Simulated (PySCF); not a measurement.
C₃H₅, charge +1, singlet, at a GFN2-xTB geometry (a state made from the parent by changing its charge). Base run: PBE/def2-SVP run with PySCF.

The PySCF input:
```python
from pyscf import gto, scf, dft, solvent

mol = gto.M(
    atom='''
C     1.33510250   -0.09528060    0.22673874
C     0.09985543   -0.00933507    0.01502409
C    -1.26162943    0.07662158   -0.21991655
H     1.84969418   -1.01927691    0.48063991
H     2.03814019    0.73212016    0.18516993
H    -1.53115551    1.14594566   -0.22168693
H    -1.55586223   -0.34409227   -1.18535182
H    -1.84078752   -0.34673202    0.61015123
''',
    basis='def2-svp',
    charge=1,
    verbose=4,
)

mf = dft.RKS(mol)
mf.xc = 'pbe'
mf.kernel()
```

Each row names what was changed in the base input (with any setting that the change needs).

```
change                                                   ΔE vs base (kcal/mol)  HOMO-LUMO gap (eV)
-------------------------------------------------------  ---------------------  ------------------
base                                                                     0.000                3.25
model = IEF-PCM; solvent = methanol; lebedev_order = 41                 -62.10                3.32
model = IEF-PCM; solvent = tetrahydrofuran                              -55.42                3.31
model = IEF-PCM; solvent = methanol                                     -62.06                3.32
model = IEF-PCM; solvent = methanol; r_probe = 0.5                      -50.73                3.27
model = IEF-PCM; solvent = chloroform                                   -50.45                3.30
model = ddCOSMO; solvent = methanol                                     -57.89                3.29
model = IEF-PCM; solvent = toluene                                      -37.06                3.28
model = IEF-PCM; solvent = methanol; lebedev_order = 11                 -61.63                3.31
model = SS(V)PE; solvent = methanol                                     -58.62                3.32
model = C-PCM; solvent = methanol                                       -62.05                3.33
model = IEF-PCM; solvent = methanol; vdw_scale = 1.0                     -73.5                3.39
```

The base is the gas phase, so ΔE is the electrostatic part of solvation at a fixed geometry, without cavity and dispersion terms.
